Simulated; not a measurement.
Task: No V, 98 electrons, occupied as [Rn] 5f10 6d2 (not the ground configuration). Method: Dirac Kohn-Sham, BLYP, spin-unpolarised, spherical densities, finite nucleus; open shells are shared between the two j in proportion to 2j + 1; Fermi nuclear charge, rms radius 5.9 fm (estimated from 0.836 A^(1/3) + 0.57 fm); computed with a radial shooting solver on a logarithmic mesh with Libxc functionals. Some entries of the table are withheld. Estimate them.

orbital     occ.  eigenvalue (hartree)  <1/r> (bohr^-1)  r(max) (bohr)
1s1/2          2             -5495.558            149.4       0.006636
2s1/2          2             -1070.954            38.79        0.04114
2p1/2          2             -1038.427            38.92        0.02831
2p3/2          4             -800.0307            25.71        0.03864
3s1/2          2             -280.5606            13.91         0.1170
3p1/2          2             -265.2279            13.85         0.1074
3p3/2          4             -208.8391            10.34         0.1276
3d3/2          4             -184.7258            10.24        0.09729
3d5/2          6             -174.0668            9.622         0.1025
4s1/2          2             -77.18782            5.965         0.2591
4p1/2          2                   (1)            5.864         0.2540
4p3/2          4                   (2)            4.663         0.2920
4d3/2          4             -43.14823            4.492         0.2784
4d5/2          6             -40.43884            4.272         0.2888
4f5/2          6             -25.45569            4.039         0.2399
4f7/2          8             -24.69375            3.957         0.2443
5s1/2          2             -19.62318            2.723         0.5246
5p1/2          2             -16.58810            2.615         0.5339
5p3/2          4             -12.48874            2.154         0.6084
5d3/2          4              -8.03282            1.942         0.6401
5d5/2          6              -7.42238            1.854         0.6629
6s1/2          2              -4.34458            1.176          1.076
6p1/2          2              -3.36551            1.067          1.150
6p3/2          4              -2.61067           0.8766          1.341
5f5/2    4.28571              -2.41535            1.416         0.7591
5f7/2    5.71429              -2.31221            1.381         0.7737
6d3/2        0.8              -1.48233           0.6620          1.662
6d5/2        1.2              -1.41456           0.6314          1.736
7s1/2          0              -1.37783           0.4980            (3)
7p1/2          0              -1.12396           0.4406          2.701
7p3/2          0              -0.98074           0.3875          3.100

Result: 
(1) 4p1/2 eigenvalue (hartree): -69.96918
(2) 4p3/2 eigenvalue (hartree): -54.52110
(3) 7s1/2 r(max) (bohr): 2.400

Run time: the run behind this took 0.28 s of wall time on one thread (processor not recorded).
